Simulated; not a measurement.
Reactions of CH₁₀AlNSi₂ (`[CH3][AlH][N]([SiH3])[SiH3]`).

Isolated molecules relaxed with PBE0-D4/def2-TZVP; ΔE leaves out vibrations. CCSD(T)/CBS is the MP2 limit (def2-TZVPP, def2-QZVPP) plus CCSD(T) − MP2 in def2-TZVPP, frozen cores. This one scheme is used for every species. Double bonds are as drawn, so ΔE can hold a change between cis and trans. DFT in def2-TZVPP. One conformer a species, not always the lowest.

```json
{"reaction": "`[CH3][AlH][N]([SiH3])[SiH3]` + `O[SiH3]` → `[CH3][AlH][O][SiH3]` + `[SiH3]N[SiH3]`", "CCSD(T)/CBS(def2) (eV)": "?"}
{"reaction": "`[CH3][AlH][N]([SiH3])[SiH3]` + `C[SiH](N)S` → `[CH3][AlH][SiH](C)S` + `NN([SiH3])[SiH3]`", "CCSD(T)/CBS(def2) (eV)": "3.69"}
{"reaction": "`[CH3][AlH][N]([SiH3])[SiH3]` + `C/N=C\\N` → `C/N=C/NC` + `[AlH2][N]([SiH3])[SiH3]`", "CCSD(T)/CBS(def2) (eV)": "0.66"}
{"reaction": "`[CH3][AlH][N]([SiH3])[SiH3]` + HCl → `[CH3][AlH][Cl]` + `[SiH3]N[SiH3]`", "CCSD(T)/CBS(def2) (eV)": "-0.64"}
```

Fill in the missing values. (Estimate.)

The program gave: `[CH3][AlH][N]([SiH3])[SiH3]` + `O[SiH3]` → `[CH3][AlH][O][SiH3]` + `[SiH3]N[SiH3]`: -0.58 eV.

Largest T1 diagnostic: 0.013, for `C/N=C\N`.

Wall times of runs on species here: PBE0-D4/def2-TZVP vibrational analysis (9 runs), 1.5 s to 3.6 min each. They ran on 2 to 4 threads of various Intel Xeon processors (where recorded). Some shared hosts; development build.
